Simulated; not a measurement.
One change: `C[SiH]1C[SiH2]C1` becomes `C1[SiH2]C[SiH2]1`.

PBE0-D4/def2-TZVP geometries, multiplicity 1.

```tsv
property	`C[SiH]1C[SiH2]C1`
size of the dipole moment (B3LYP/def2-TZVPP) / D	1.10
HOMO–LUMO gap (B3LYP/def2-TZVPP) / eV	7.46
HOMO energy (PBE/def2-TZVPP) / eV	-6.31
size of the dipole moment (ωB97M-V/def2-TZVPP) / D	1.10
HOMO–LUMO gap (PBE/def2-TZVPP) / eV	5.89
HOMO–LUMO gap (ωB97M-V/def2-TZVPP) / eV	11.55
```

**Question.** Give the same properties after the change, and the shifts. (An estimate is asked.)

**Answer.** Computed: 
```
                                          property  `C1[SiH2]C[SiH2]1`  shift
  size of the dipole moment (B3LYP/def2-TZVPP) / D                0.38  -0.72
             HOMO–LUMO gap (B3LYP/def2-TZVPP) / eV                7.32  -0.14
                 HOMO energy (PBE/def2-TZVPP) / eV               -6.55  -0.24
size of the dipole moment (ωB97M-V/def2-TZVPP) / D                0.39  -0.71
               HOMO–LUMO gap (PBE/def2-TZVPP) / eV                5.75  -0.14
           HOMO–LUMO gap (ωB97M-V/def2-TZVPP) / eV               11.42  -0.13
```

With PBE0 the HOMO falls by 0.23 eV and the LUMO falls by 0.38 eV, so the gap narrows by about 0.15 eV. PBE moves the HOMO by -0.24 eV and ωB97M-V by -0.23 eV. Dipoles are sizes alone; their direction can turn.

B3LYP here is the variant with VWN-RPA as its local correlation; programs differ in this.

Positive LUMOs are unbound, so they and the gaps depend on the basis.

Wall times of runs on species here (12 to 15 atoms): PBE0-D4/def2-TZVPP single point (2 runs), 3.1 to 3.7 s each; B97M-V/def2-TZVPP single point, 9.5 s; wB97M-V/def2-TZVPP single point (2 runs), 13 to 15 s each; PBE0-D4/def2-TZVP relaxation (2 runs), 27 to 37 s each; PBE0-D4/def2-TZVP vibrational analysis, 2.3 min. They ran on 4 threads of AMD EPYC 7B13 (where recorded). Some hosts were shared, and the program was a development build.
